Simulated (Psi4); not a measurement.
BiCl3, charge +1, doublet, geometry from GFN2-xTB (such geometries of metal compounds can be far from the true shape) (a state made from the parent by changing its charge; the spin is typed, not shown lowest) (core potentials on Bi).

Here is a job for Psi4.
```
memory 2 GB

molecule {
1 2
  Bi   -0.00429499   -0.00067859    0.52337335
  Cl   -1.83836082   -0.99665658   -0.86820175
  Cl    0.06559027    2.09816710   -0.84856458
  Cl    1.79374020   -1.09819741   -0.83852708
}

set basis def2-qzvpp
set reference uks

energy('pbe')
print_variables()
```

Task: What does this run give for the <S^2>, total energy?

Result: 
```yaml
"<S^2>": 0.753
total_energy: -1594.553154 Ha
```

These values belong to the state on which the SCF converged, which isn't shown to be the lowest.

Task: Roughly what does it cost on one core?

Result: roughly 110 core-seconds.
